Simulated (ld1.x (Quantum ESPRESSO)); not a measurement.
**Transferability test, TM potential for Np**

ld1.x (Quantum ESPRESSO) 7.5 input, shortened:

```
&input
   title='Np', zed=93., rel=1, dft='PBE', iswitch=3,
   config='[Rn] 5f4 6d1 7s0 7p0'
 /
 &inputp
   pseudotype=2, tm=.true., lloc=3,
   nlcc=.true., rcore=0.60
 /
4
6S  1  0   2.00   0.00  2.20  2.20  0.0
6P  2  1   6.00   0.00  1.86  1.86  0.0
6D  3  2   1.00   0.00  3.38  3.38  0.0
5F  4  3   4.00   0.00  1.18  1.18  0.0
 &test
   configts(1)='5f4 6s2 6p6 6d1 7s0 7p0'
 /
```

Energies are relative to the spin-unpolarised reference configuration 5f4 6s2 6p6 6d1 7s0 7p0; without spin polarisation the order of configurations can differ from experiment. Not all tests gave a result: 4 of 7 tests not solved or not reliable. Left out of the table: 5f4 6s2 6p6 6d1 7s2 7p0 (solver errors, printed error -1573 eV); 5f4 6s2 6p6 6d1 7s1 7p0 (solver errors, printed error -2.8 eV); 5f3 6s2 6p6 6d2 7s1 7p0 (solver errors, printed error -1606 eV); 5f4 6s2 6p6 6d2 7s1 7p0 (solver errors, printed error -2.4 eV).

```
  valence configuration  charge  ΔE all-electron (eV)  error AE − PS (meV)
5f4 6s2 6p6 6d0 7s0 7p0      +3                18.348                  -16
5f5 6s2 6p6 6d1 7s0 7p0      +1               -11.756                  -72
5f3 6s2 6p6 6d0 7s0 7p0      +4                52.551                  +29
```

Levels in the configuration 5f3 6s2 6p6 6d0 7s0 7p0:

| level | all-electron (eV) | pseudo (eV) |
| --- | --- | --- |
| 5f | -41.484 | -41.542 |
| 6s | -86.970 | -87.135 |
| 6p | -59.533 | -59.492 |

Note: ghost states, extra bound levels that the all-electron valence spectrum of the same l lacks: s at -318.6 eV, p at -200.3 eV, d at -62.1 eV, s at -16.2 eV. A true bound ghost makes a file unfit for plane-wave use.

Cost: the calculation behind this took 4.2 s (wall time) on one thread (processor not recorded).
